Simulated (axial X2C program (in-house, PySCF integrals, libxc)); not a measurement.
TsC: from the spin-free to the two-component result

Computed with an in-house all-electron X2C program for linear molecules (integrals from PySCF). Spin-free means the one-electron spin-free X2C Hamiltonian; two-component (2c) means X2C with spin–orbit coupling and atomic mean-field two-electron Coulomb and Gaunt terms, so the difference of the two also holds small scalar two-electron terms. Basis: Ts dyall-cv3z [14s16p11d8f1g], C dyall-v3z [7s6p2d1f] (cores contracted in-house); Gaussian nuclei, density fitting, unrestricted open shells. Masses: Ts 294 u (mass number), C 12.000 u.

Spin-free state: M_S = 1/2, Λ = 1 (beyond evenly filled blocks: π+α); fragments Ts + C.

```
level  Re (Å)  ωe (cm⁻¹)  De (eV)  μ (D)
 PBE0   2.232      569.7    2.436  -2.37
 TPSS   2.259      540.5    2.639  -2.47
```

Dipoles are positive if C is the positive end.

Q: Within this multiplet, which Ω should lie lowest by the rule for regular and inverted multiplets?

A: The open π shell holds one electron, so the multiplet is regular: Ω = Λ − 1/2 = 1/2. The PBE0 2c search agrees.

Two-component determinant lowest at the distance of the search:

Ω = 1/2 (⟨Sz⟩ = -0.49, ⟨Lz⟩ = 0.99 at PBE0); fragments Ts + C.

| level | Re (Å) | ωe (cm⁻¹) | De (eV) | μ (D) |
| --- | --- | --- | --- | --- |
| PBE0 | 2.332 | 482.1 | 1.849 | -4.02 |
| TPSS | 2.367 | 460.3 | 2.167 | -3.97 |

Q: From the two tables, how do the constants change at the PBE0 level (2c against spin-free)?

A: At the PBE0 level Re goes up by 0.100 Å and ωe decreases by 87.6 cm⁻¹; De is not compared, since the atomic limits differ or miss part of their spin–orbit lowering.

The state is a single determinant with fixed occupations, the lowest that a limited PBE0 search found. Dissociation energies refer to the lowest single-determinant-based atoms at the same level and basis. Density functionals use the spin component along the axis (collinear). A 2c atom that is not at its ground J level misses part of its spin–orbit lowering, and De is too large by that part (0.04 eV or less for light atoms). This holds for PBE0, TPSS. The functionals have no current-density term, which raises determinants with orbital currents, atoms included. The determinant is spin-polarised beyond a pure state at some levels (its spin-free form has ⟨S²⟩ too high), which makes Re and μ there less reliable.

Time and hardware: 4 timed runs behind this (inputs of 2 atoms) needed 13 to 25 s of wall time each, on one thread of Arm Neoverse N1. The hosts were shared with other jobs.
